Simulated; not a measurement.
Reactions of `F[SiH](Cl)[SiH2][SiH3]`.

Program: an electronic-structure code. Geometries: PBE0-D4/def2-TZVP. ΔE: electronic, gas phase. CBS: MP2 limit from def2 TZ/QZ plus the TZ coupled-cluster correction, frozen cores. This one scheme is used for every species. DFT in def2-TZVPP. Elements past krypton have def2 core potentials. For I, Se outer-core shells are correlated without core-valence functions, which leaves a few kJ/mol of doubt a bond. Scalar relativity is left out up to krypton. Each species was taken in one conformer, which may not be the lowest.

| reaction | PBE0-D4 (kcal/mol) | B2PLYP (kcal/mol) | CCSD(T)/CBS(def2) (kcal/mol) |
| --- | --- | --- | --- |
| `F[SiH](Cl)[SiH2][SiH3]` + `[NH2][Al]([OH])[CH2][SiH3]` → `[NH2][Al]([SiH3])[CH2][SiH3]` + `O[SiH2][SiH](F)Cl` | 13.5 | 14.0 | 14.1 |
| `F[SiH](Cl)[SiH2][SiH3]` + `O[SiH2]F` → `O[SiH](F)[SiH3]` + `F[SiH]([SiH3])Cl` | 4.5 | 4.2 | 4.7 |
| `F[SiH](Cl)[SiH2][SiH3]` + `C=C(O)F` → `C=C(F)O[SiH3]` + `F[SiH]([SiH3])Cl` | -13.7 | -19.7 | -18.3 |
| `F[SiH](Cl)[SiH2][SiH3]` + HI → `[SiH3][SiH2]I` + `F[SiH2]Cl` | -18.4 | -21.0 | -21.4 |
| `F[SiH](Cl)[SiH2][SiH3]` + `OBO` → `OBO[SiH2][SiH3]` + `F[SiH2]Cl` | -14.5 | -20.1 | -19.0 |
| `F[SiH](Cl)[SiH2][SiH3]` + `B[SeH]` → `B[Se][SiH2][SiH3]` + `F[SiH2]Cl` | -11.7 | -13.6 | -14.3 |
| `F[SiH](Cl)[SiH2][SiH3]` + `CO[CH2][AlH][CH3]` → `CO[CH2][AlH][SiH3]` + `C[SiH2][SiH](F)Cl` | 0.3 | 0.9 | 0.7 |
| `F[SiH](Cl)[SiH2][SiH3]` + `C[SiH](S)Cl` → `C[Si@@H](Cl)S[Si@@H](F)Cl` + `[SiH3][SiH3]` | -15.9 | -16.6 | -17.3 |
| `F[SiH](Cl)[SiH2][SiH3]` + `O[SiH3]` → `F[SiH](Cl)O[SiH3]` + `[SiH3][SiH3]` | -29.1 | -34.1 | -33.2 |
| `F[SiH](Cl)[SiH2][SiH3]` + `B1CO1` → `F[Si@H](Cl)[C@H]1BO1` + `[SiH3][SiH3]` | 0.7 | -2.1 | -1.6 |

Largest T1 diagnostic: 0.016, for `B1CO1`.

Wall times of runs on species here (2 to 15 atoms): PBE0-D4/def2-TZVPP single point (26 runs), 0.35 to 4.9 s each on 2 to 4 threads, plus one NVIDIA H100 GPU for 2 of the runs; PBE0-D4/def2-TZVP vibrational analysis (17 runs), 3.6 s to 5 min each on 2 to 4 threads. They ran on various AMD EPYC, Arm Neoverse and Intel Xeon processors (where recorded). Some hosts and some GPUs were shared, so the times are rough. The program was a development build.
